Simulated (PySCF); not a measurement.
Nuclear quadrupole coupling in `O=CCO[SiH2]O[SiH3]`

Species: C₂H₈O₃Si₂.
Numbering: `[O:1]=[CH:2][CH2:3][O:4][SiH2:5][O:6][SiH3:7]` (hydrogens: H8 on C2; H9, H10 on C3; H11, H12 on Si5; H13, H14, H15 on Si7)

Geometry (GFN2-xTB, Å), atoms numbered from 1 in this order:
```xyz
15
C2H8O3Si2 angstrom
O     -0.599    1.190    0.972
C     -1.503    0.408    0.934
C     -1.967   -0.293   -0.310
O     -1.271    0.042   -1.451
Si     0.202    0.705   -1.669
O      1.364   -0.107   -0.887
Si     2.331   -0.656    0.283
H     -2.081    0.131    1.835
H     -1.887   -1.376   -0.124
H     -3.033   -0.063   -0.458
H      0.358    0.371   -3.076
H      0.308    2.116   -1.337
H      2.121    0.116    1.505
H      3.691   -0.516   -0.234
H      1.961   -2.060    0.488
```

Field gradients from the PBE0/pcSseg-1 density (PySCF, non-relativistic), principal values in atomic units, ordered |Vxx| ≤ |Vyy| ≤ |Vzz|:

```csv
atom,Vxx,Vyy,Vzz
O1,0.4084,1.5164,-1.9249
O4,-0.6045,-1.1677,1.7723
O6,-0.4909,-0.6099,1.1009
```

Q: Find the asymmetry η = (Vxx − Vyy)/Vzz and the couplings χ = eQV/h (234.96 MHz × Q in barn × V in au), with Q(17O) = −0.0256 b.

A: 
```
atom         environment  nucleus     η  χzz (MHz)  χxx (MHz)  χyy (MHz)
  O1     aldehyde oxygen      17O  0.58      11.58      -2.46      -9.12
  O4  silyl ether oxygen      17O  0.32     -10.66       3.64       7.02
  O6     siloxane oxygen      17O  0.11      -6.62       2.95       3.67
```

Q: What is Vzz at O6 in SI units (1 au = 9.71736 × 10²¹ V/m²)?

A: 1.1009 au = 10.698 × 10²¹ V/m².

Q: What couplings would deuterons (Q(2H) = 0.00286 b) have in place of the hydrogens, at this geometry?

A: 
```tsv
atom	bonded to	bond length (Å)	Vzz (au)	η	χzz (kHz)
H8	C2	1.106	0.2703	0.01	182
H9	C3	1.102	0.2787	0.07	187
H10	C3	1.100	0.2820	0.07	189
H11	Si5	1.455	0.1649	0.00	111
H12	Si5	1.453	0.1651	0.04	111
H13	Si7	1.461	0.1603	0.01	108
H14	Si7	1.461	0.1615	0.02	109
H15	Si7	1.467	0.1574	0.02	106
```

The structure is a single GFN2-xTB conformer in the gas phase; no vibrational or solvent corrections. GFN2-xTB frequencies show an imaginary mode (34i cm⁻¹), so this geometry is no minimum at that level. GFN2-xTB bond lengths can be off by several hundredths of an ångström, more for odd bonds, and the gradients follow them. The small basis limits the accuracy of the gradients.

The PBE0/pcSseg-1 NMR shielding run behind this (15 atoms in its input) took 40 s (wall time) on one thread of Arm Neoverse V1, with a peak memory of 0.76 GiB. The host was shared with other jobs.
